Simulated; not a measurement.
Reactions of `O[CH]([SiH3])[SnH3]`.

Program: an electronic-structure code. Geometries: PBE0-D4/def2-TZVP. ΔE: electronic, gas phase. CBS: MP2 limit from def2 TZ/QZ plus the TZ coupled-cluster correction, frozen cores. This one scheme is used for every species. DFT in def2-TZVPP. B3LYP here is the variant with VWN-RPA as its local correlation; programs differ in this. def2 core potentials past Kr. For Ge, Sn outer-core shells are correlated without core-valence functions, which leaves a few kJ/mol of doubt a bond. Scalar relativity is left out up to krypton. Each species was taken in one conformer, which may not be the lowest.

```tsv
reaction	CCSD(T)/CBS(def2) (kJ/mol)
`O[CH]([SiH3])[SnH3]` + `COC(=N)O` → `CO[C](=N)[SnH3]` + `OC(O)[SiH3]`	39
`O[CH]([SiH3])[SnH3]` + `C=C=C(O)F` → `C=C=[C](F)[SnH3]` + `OC(O)[SiH3]`	-16
`O[CH]([SiH3])[SnH3]` + `NCO[SiH3]` → `N[CH2][SnH3]` + `OC([SiH3])O[SiH3]`	?
`O[CH]([SiH3])[SnH3]` + `[BH2][AlH][OH]` → `[BH2][AlH][O][SiH3]` + `O[CH2][SnH3]`	?
`O[CH]([SiH3])[SnH3]` + CH₄ → `C[CH](O)[SnH3]` + SiH₄	30
`O[CH]([SiH3])[SnH3]` + `[NH2][Zn][OH]` → `[NH2][Zn][O][SiH3]` + `O[CH2][SnH3]`	?
`O[CH]([SiH3])[SnH3]` + `C[CH2][GeH2][Cl]` → `C[CH2][GeH]([SiH3])[Cl]` + `O[CH2][SnH3]`	-24
`O[CH]([SiH3])[SnH3]` + H–F → `F[CH]([SiH3])[SnH3]` + H₂O	5
`O[CH]([SiH3])[SnH3]` + `O[SiH](S)Cl` → `[SiH3]O[SiH](S)Cl` + `O[CH2][SnH3]`	-107
`O[CH]([SiH3])[SnH3]` + H₂ → `O[CH2][SnH3]` + SiH₄	-25
```

(1) Fill in the missing values. (Estimate.)

Largest T1 diagnostic: 0.017, for `[NH2][Zn][OH]`.

Answers

(1) The program gave: `O[CH]([SiH3])[SnH3]` + `NCO[SiH3]` → `N[CH2][SnH3]` + `OC([SiH3])O[SiH3]`: +8.7 kJ/mol; `O[CH]([SiH3])[SnH3]` + `[BH2][AlH][OH]` → `[BH2][AlH][O][SiH3]` + `O[CH2][SnH3]`: -112.0 kJ/mol; `O[CH]([SiH3])[SnH3]` + `[NH2][Zn][OH]` → `[NH2][Zn][O][SiH3]` + `O[CH2][SnH3]`: -114.0 kJ/mol.

Wall times of runs on species here (2 to 14 atoms): PBE0-D4/def2-TZVPP single point (25 runs), 0.05 to 14 s each; PBE0-D4/def2-TZVP vibrational analysis (18 runs), 0.15 s to 6.5 min each. They ran on 2 to 4 threads of various AMD EPYC, Arm Neoverse and Intel Xeon processors (where recorded). Some hosts were shared, so the times are rough. The program was a development build.
